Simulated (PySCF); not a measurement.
**Electronic absorption of Cu(CNMe)(OMe)**

Cu(CNMe)(OMe), C3H6CuNO (singlet state).
SMILES: `C[N+]#[C-]->[Cu][O]C`

Level of theory: PySCF 2.14.0, density-fitted response routines, TDDFT wB97X-D/def2-SVPD, vertical, gas phase, core orbitals frozen in the response. Isolated species at its PBE0-D3(BJ)/def2-SVP geometry, gas phase.

| state | E (eV) | E (hartree) | f | main configurations (H = HOMO, L = LUMO) |
| --- | --- | --- | --- | --- |
| S1 | 3.96 | 0.1455 | 0.0003 | H→L (88%) |
| S2 | 4.12 | 0.1513 | 0.016 | H-1→L (57%), H→L+1 (30%) |
| S3 | 4.16 | 0.1528 | 0.015 | H-1→L+1 (84%) |
| S4 | 4.47 | 0.1643 | 0.108 | H→L+1 (51%), H-2→L (24%), H-1→L (19%) |
| S5 | 5.01 | 0.1842 | 0.012 | H-2→L+1 (82%), H-5→L+1 (10%) |
| S6 | 5.31 | 0.1950 | 0.094 | H-3→L (31%), H-2→L (31%), H-4→L+1 (11%) |
| S7 | 5.31 | 0.1953 | 0.0001 | H-4→L (53%), H-3→L+1 (38%) |
| S8 | 5.32 | 0.1955 | 0.087 | H-4→L+1 (29%), H-2→L (28%), H-3→L (22%) |
| S9 | 5.34 | 0.1964 | 0.014 | H→L+3 (60%), H→L+2 (23%) |
| S10 | 5.51 | 0.2026 | 0.0051 | H-3→L+1 (56%), H-4→L (40%) |
| S11 | 5.52 | 0.2028 | 0.013 | H-4→L+1 (53%), H-3→L (38%) |
| S12 | 5.61 | 0.2062 | 0.024 | H-1→L+3 (52%), H-1→L+2 (21%) |
| S13 | 5.89 | 0.2165 | 0.0007 | H-6→L (58%), H-5→L+1 (17%) |
| S14 | 5.98 | 0.2196 | 0.0029 | H-5→L (43%), H-6→L+1 (32%) |
| S15 | 5.98 | 0.2198 | 0.0049 | H-5→L+1 (55%), H-6→L (19%) |

Triplets, Tamm–Dancoff:

```tsv
state	E (eV)	λ (nm)	main configurations (H = HOMO, L = LUMO)
T1	3.80	326.7	H→L+1 (80%), H-6→L+1 (11%)
T2	3.88	319.2	H→L (78%), H-6→L (9%), H-1→L+1 (8%)
T3	3.94	315.0	H-1→L (74%), H-2→L (9%), H-5→L (8%)
T4	3.99	310.4	H-1→L+1 (69%), H-2→L+1 (12%), H→L (9%)
```

The lowest singlet lies at 3.96 eV (313 nm, ultraviolet) and is dark (f under 0.0005); its leading configuration is HOMO→LUMO (88%). The strongest level in the table is S4 at 4.47 eV (277 nm, f = 0.108). S6/S7/S8, S10/S11 and S14/S15 lie within about 0.01 eV of each other in each set. For S1 the Löwdin share of copper is 12% in HOMO and 29% in LUMO; for S4 the Löwdin share of copper is 12% in HOMO and 28% in LUMO+1. Weighted by f, the mean energy of these states is 5.03 eV. The listed states span 2.02 eV, and the widest gap between neighbours is 0.54 eV (S4 to S5). Orbital energies (eV): HOMO-3 -10.15, HOMO-2 -9.42, HOMO-1 -7.69, HOMO -7.46, LUMO 0.64, LUMO+1 0.69, LUMO+2 1.41. Orbitals of the list HOMO-3 to LUMO+2 that lie within 0.01 eV of each other are written together with a slash and their weights summed (≥ marks a lower bound); for degenerate orbitals outside that list single weights are arbitrary. The window holds the lowest 15 singlets.

On an AMD EPYC with one thread, no GPU, shared host with 64 logical CPUs at a one-minute load of 58, this took 96 s of wall time (with the writing of density and orbital grids) and 0.91 GiB of memory at its peak.
